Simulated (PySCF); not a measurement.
Structure with atom numbers: `[CH3:1][CH2:2][B:3]([Cl:4])[Cl:5]`; H(Xn) means a hydrogen on atom n.

All values are calculated (PySCF): GIAO PBE0/pcSseg-1 shieldings, PBE0-D3(BJ)/def2-SVP geometry. In vacuum, single conformer, averaged over atoms made equivalent by symmetry, fast rotation or ring inversion, relativity neglected.

δ = σ(ref) − σ, references computed at the same level: ¹³C (σref 184.41) and ¹H (σref 31.27) vs TMS; ¹¹B (σref 100.73) vs BF3·OEt2; HCl for ³⁵Cl (σref 943.27).

| atoms | nucleus | count | δ (ppm) |
| --- | --- | --- | --- |
| C2 | ¹³C | 1 | 24.4 |
| Cl4/Cl5 | ³⁵Cl | 2 | 270 |
| H(C2) | ¹H | 2 | 1.46 |
| C1 | ¹³C | 1 | ? |
| H(C1) | ¹H | 3 | 1.09 |
| B3 | ¹¹B | 1 | ? |

Fill in the missing shifts.

## Answers


- C1: 10.6 ppm, methyl carbon; aliphatic region, no heteroatom directly attached
- B3: 67.2 ppm, boron bonded to C, 2 Cl

A carbon bonded to boron is broadened by the quadrupolar boron nucleus and is often missing from a measured spectrum. Shifts are as computed. Against solution values, carbons near 30 ppm lie about +2 ppm off and those near 130 ppm about +5 ppm. Of 1211 compounds with measured shifts, 218 miss one by over three times the rms of a fit or turn the order of signals round; such compounds aren't used in these exercises.

The PBE0/pcSseg-1 NMR shielding run behind this (10 atoms in its input) took 7.3 s on one thread (processor not recorded).
